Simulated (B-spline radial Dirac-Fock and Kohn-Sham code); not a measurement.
**Ra⁷⁺: N6-O45O45 lines in intermediate coupling**

System: Ra⁷⁺, configuration [Xe] 4f14 5d10 6s2 6p1.

Model: relaxed Dirac-Fock hole states (ΔSCF) with Breit and QED corrections and a finite nucleus. Program: a radial atomic solver. The two-hole levels come from diagonalising the Coulomb interaction among the jj configurations; intensities are independent-particle Coulomb rates. Kinetic energies are from the vacuum level. Correlation energy is missing from these numbers. Open outer shells are spectators and are not coupled to the holes.

```
kinetic energy (eV)  J  leading jj holes (weight)  leading LS term (weight)  intensity (%)
              30.34  0                O4O4 (0.93)                ¹S0 (0.67)           19.1
              35.46  2                O4O4 (0.96)                ³F2 (0.48)           23.8
              39.23  4                O4O5 (0.97)                ¹G4 (0.92)           27.9
              39.72  1                O4O5 (1.00)                ³P1 (1.00)            8.3
              40.62  2                O4O5 (0.95)                ³P2 (0.51)           10.0
              42.35  3                O4O5 (1.00)                ³F3 (1.00)            7.4
              42.66  0                O5O5 (0.93)                ³P0 (0.67)            0.2
              45.99  2                O5O5 (0.99)                ¹D2 (0.49)            2.1
              47.75  4                O5O5 (0.97)                ³F4 (0.92)            1.2
```

The strongest line, by its leading LS label ¹G4, lies at 39.23 eV. The mean weight of the leading component is 0.97 in jj and 0.74 in LS coupling, so jj labels describe these levels better.

Run: 68 s of CPU time on 1 thread of Intel(R) Xeon(R) Platinum 8488C (shared host), peak memory 0.60 GiB.

Values without a named source are computed, but for edge energies of neutral atoms, which are taken from tables.
